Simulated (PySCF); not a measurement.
Isomers of C10H14.

All values: PBE0/pcSseg-1 (PySCF) at GFN2-xTB geometries, gas phase, one conformer each.

(1) Rank by HOMO–LUMO gap, lowest first.
A. `[CH:1]#[C:2][C@@H:3]1[CH2:4][CH2:5][C@@H:6]1[CH2:7][C:8](=[CH2:9])[CH3:10]` with C5–C6–C7–C8 70°, C6–C7–C8–C9 -104°, C2–C3–C4–C5 -132°, C3–C4–C5–C6 12°, C4–C5–C6–C7 104°, C2–C3–C6–C5 131°
B. `[CH3:1][C:2]#[C:3][C@@H:4]1[CH2:5][C@@H:6]2[CH2:7][C@@H:8]2[C@H:9]1[CH3:10]` with C3–C4–C5–C6 -98°, C4–C5–C6–C7 51°, C5–C6–C7–C8 -97°, C6–C7–C8–C9 97°
C. `[CH:1]1=[CH:2][CH2:3][CH2:4][C:5]([CH:6]2[CH2:7][CH2:8][CH2:9]2)=[CH:10]1` with C4–C5–C6–C7 154°, C1–C2–C3–C4 -32°, C2–C3–C4–C5 46°, C3–C4–C5–C6 149°, C5–C6–C7–C8 -136°
D. `[CH2:1]=[CH:2][C@@H:3]1[CH2:4][C@@H:5]2[CH:6]=[CH:7][C@@:8]1([CH3:9])[CH2:10]2` with C1–C2–C3–C4 -127°
E. `[CH:1]#[C:2][C@@H:3]1[CH2:4][C:5](=[CH2:6])[C@@H:7]([CH2:8][CH3:9])[CH2:10]1` with C5–C7–C8–C9 -169°, C2–C3–C4–C5 -152°, C3–C4–C5–C6 -169°, C4–C5–C7–C8 -109°, C5–C7–C10–C3 -31°
F. `[CH3:1][CH:2]([CH3:3])[C:4]1=[CH:5][CH:6]=[CH:7][CH2:8][CH:9]=[CH:10]1` with C1–C2–C4–C5 130°, C4–C5–C6–C7 36°, C6–C7–C8–C9 -70°, C7–C8–C9–C10 71°, C2–C4–C10–C9 150°

(2) Rank by HOMO energy, lowest first.
A. `[CH:1]#[C:2]/[C:3]([CH2:4][CH3:5])=[C:6](\[CH3:7])[CH2:8][CH:9]=[CH2:10]` with C2–C3–C4–C5 84°, C3–C6–C8–C9 -95°, C6–C8–C9–C10 -117°
B. `[CH2:1]=[CH:2][C@@H:3]1[CH2:4][CH2:5][C@@H:6]1[CH:7]=[C:8]1[CH2:9][CH2:10]1` with C1–C2–C3–C4 -129°, C5–C6–C7–C8 146°, C2–C3–C4–C5 -134°, C3–C4–C5–C6 13°, C4–C5–C6–C7 103°, C7–C8–C9–C10 -179°
C. `[CH:1]1=[CH:2][CH2:3][CH2:4][C:5]([CH:6]2[CH2:7][CH2:8][CH2:9]2)=[CH:10]1` with C4–C5–C6–C7 154°, C1–C2–C3–C4 -32°, C2–C3–C4–C5 46°, C3–C4–C5–C6 149°, C5–C6–C7–C8 -136°
D. `[CH:1]1=[CH:2][C:3]([CH:4]2[CH2:5][CH2:6][CH2:7][CH2:8]2)=[CH:9][CH2:10]1` with C2–C3–C4–C5 54°, C1–C2–C3–C4 180°, C3–C4–C5–C6 145°, C4–C5–C6–C7 6°, C5–C6–C7–C8 -30°
E. `[CH:1]#[C:2][C@@H:3]1[CH2:4][CH2:5][C@@H:6]1[CH2:7][C:8](=[CH2:9])[CH3:10]` with C5–C6–C7–C8 70°, C6–C7–C8–C9 -104°, C2–C3–C4–C5 -132°, C3–C4–C5–C6 12°, C4–C5–C6–C7 104°, C2–C3–C6–C5 131°

(3) Rank by the highest IAO charge on any atom, lowest value first.
A. `[CH3:1][C:2]#[C:3][C@@H:4]1[CH2:5][C@@H:6]2[CH2:7][C@@H:8]2[C@H:9]1[CH3:10]` with C3–C4–C5–C6 -98°, C4–C5–C6–C7 51°, C5–C6–C7–C8 -97°, C6–C7–C8–C9 97°
B. `[CH2:1]=[CH:2]/[C:3]1=[CH:4]/[CH2:5][CH2:6]/[CH:7]=[CH:8]\[CH2:9][CH2:10]1` with C1–C2–C3–C4 176°, C3–C4–C5–C6 46°, C4–C5–C6–C7 34°, C5–C6–C7–C8 -88°, C7–C8–C9–C10 44°
C. `[CH:1]#[C:2][C@@H:3]1[CH2:4][CH2:5][C@@H:6]1[CH2:7][C:8](=[CH2:9])[CH3:10]` with C5–C6–C7–C8 70°, C6–C7–C8–C9 -104°, C2–C3–C4–C5 -132°, C3–C4–C5–C6 12°, C4–C5–C6–C7 104°, C2–C3–C6–C5 131°

Results:

(1) C (5.40 eV), F (5.76 eV), D (7.11 eV), E (7.26 eV), A (7.60 eV), B (8.27 eV).

(2) E (-7.07 eV), B (-6.90 eV), A (-6.47 eV), D (-6.16 eV), C (-5.91 eV).

(3) B (+0.152 e), A (+0.168 e), C (+0.198 e).

All values together:

```
                            SMILES  μ (D)  HOMO (eV)  LUMO (eV)  lowest IAO charge (e)  highest IAO charge (e)  lowest Hirshfeld charge (e)  highest Hirshfeld charge (e)
        C#C[C@@H]1CC[C@@H]1CC(=C)C   0.79      -7.07       0.53             -0.423 (C)              +0.198 (H)                   -0.125 (C)                    +0.087 (H)
CC#C[C@@H]1C[C@@H]2C[C@@H]2[C@H]1C   0.10      -7.01       1.25             -0.434 (C)              +0.168 (H)                   -0.118 (C)                    +0.057 (H)
                 CC(C)C1=CC=CCC=C1   0.23      -6.37      -0.60             -0.415 (C)              +0.151 (H)                   -0.121 (C)                    +0.047 (H)
               C#C/C(CC)=C(\C)CC=C   0.73      -6.47      -0.59             -0.427 (C)              +0.200 (H)                   -0.122 (C)                    +0.088 (H)
      C#C[C@@H]1CC(=C)[C@@H](CC)C1   0.68      -7.08       0.18             -0.417 (C)              +0.199 (H)                   -0.131 (C)                    +0.087 (H)
  C=C[C@@H]1C[C@@H]2C=C[C@@]1(C)C2   0.36      -6.82       0.28             -0.423 (C)              +0.149 (H)                   -0.123 (C)                    +0.048 (H)
        C=C[C@@H]1CC[C@@H]1C=C1CC1   0.33      -6.90       0.31             -0.324 (C)              +0.156 (H)                   -0.110 (C)                    +0.050 (H)
                C1=CC(C2CCCC2)=CC1   0.19      -6.16      -0.26             -0.278 (C)              +0.166 (H)                   -0.076 (C)                    +0.054 (H)
               C=C/C1=C/CC/C=C\CC1   0.65      -6.26      -0.55             -0.336 (C)              +0.152 (H)                   -0.111 (C)                    +0.044 (H)
                C1=CCCC(C2CCC2)=C1   0.71      -5.91      -0.51             -0.268 (C)              +0.147 (H)                   -0.072 (C)                    +0.044 (H)
           C#C[C@@H]1CC=CCC[C@H]1C   0.72      -7.06       0.44             -0.419 (C)              +0.198 (H)                   -0.127 (C)                    +0.087 (H)
```

Conformers: `[CH:1]#[C:2][C@@H:3]1[CH2:4][CH2:5][C@@H:6]1[CH2:7][C:8](=[CH2:9])[CH3:10]` with C5–C6–C7–C8 70°, C6–C7–C8–C9 -104°, C2–C3–C4–C5 -132°, C3–C4–C5–C6 12°, C4–C5–C6–C7 104°, C2–C3–C6–C5 131°; `[CH3:1][C:2]#[C:3][C@@H:4]1[CH2:5][C@@H:6]2[CH2:7][C@@H:8]2[C@H:9]1[CH3:10]` with C3–C4–C5–C6 -98°, C4–C5–C6–C7 51°, C5–C6–C7–C8 -97°, C6–C7–C8–C9 97°; `[CH3:1][CH:2]([CH3:3])[C:4]1=[CH:5][CH:6]=[CH:7][CH2:8][CH:9]=[CH:10]1` with C1–C2–C4–C5 130°, C4–C5–C6–C7 36°, C6–C7–C8–C9 -70°, C7–C8–C9–C10 71°, C2–C4–C10–C9 150°; `[CH:1]#[C:2]/[C:3]([CH2:4][CH3:5])=[C:6](\[CH3:7])[CH2:8][CH:9]=[CH2:10]` with C2–C3–C4–C5 84°, C3–C6–C8–C9 -95°, C6–C8–C9–C10 -117°; `[CH:1]#[C:2][C@@H:3]1[CH2:4][C:5](=[CH2:6])[C@@H:7]([CH2:8][CH3:9])[CH2:10]1` with C5–C7–C8–C9 -169°, C2–C3–C4–C5 -152°, C3–C4–C5–C6 -169°, C4–C5–C7–C8 -109°, C5–C7–C10–C3 -31°; `[CH2:1]=[CH:2][C@@H:3]1[CH2:4][C@@H:5]2[CH:6]=[CH:7][C@@:8]1([CH3:9])[CH2:10]2` with C1–C2–C3–C4 -127°; `[CH2:1]=[CH:2][C@@H:3]1[CH2:4][CH2:5][C@@H:6]1[CH:7]=[C:8]1[CH2:9][CH2:10]1` with C1–C2–C3–C4 -129°, C5–C6–C7–C8 146°, C2–C3–C4–C5 -134°, C3–C4–C5–C6 13°, C4–C5–C6–C7 103°, C7–C8–C9–C10 -179°; `[CH:1]1=[CH:2][C:3]([CH:4]2[CH2:5][CH2:6][CH2:7][CH2:8]2)=[CH:9][CH2:10]1` with C2–C3–C4–C5 54°, C1–C2–C3–C4 180°, C3–C4–C5–C6 145°, C4–C5–C6–C7 6°, C5–C6–C7–C8 -30°; `[CH2:1]=[CH:2]/[C:3]1=[CH:4]/[CH2:5][CH2:6]/[CH:7]=[CH:8]\[CH2:9][CH2:10]1` with C1–C2–C3–C4 176°, C3–C4–C5–C6 46°, C4–C5–C6–C7 34°, C5–C6–C7–C8 -88°, C7–C8–C9–C10 44°; `[CH:1]1=[CH:2][CH2:3][CH2:4][C:5]([CH:6]2[CH2:7][CH2:8][CH2:9]2)=[CH:10]1` with C4–C5–C6–C7 154°, C1–C2–C3–C4 -32°, C2–C3–C4–C5 46°, C3–C4–C5–C6 149°, C5–C6–C7–C8 -136°; `[CH:1]#[C:2][C@@H:3]1[CH2:4][CH:5]=[CH:6][CH2:7][CH2:8][C@H:9]1[CH3:10]` with C2–C3–C4–C5 155°, C3–C4–C5–C6 32°, C5–C6–C7–C8 31°, C6–C7–C8–C9 -82°.

Timing: 11 timed runs behind this (PBE0/pcSseg-1 NMR shielding; inputs of 24 atoms) needed 40 s to 2.5 min of wall time each (median 54 s), on one thread of various Arm Neoverse and Intel Xeon processors (where recorded). Some hosts were shared with other jobs.
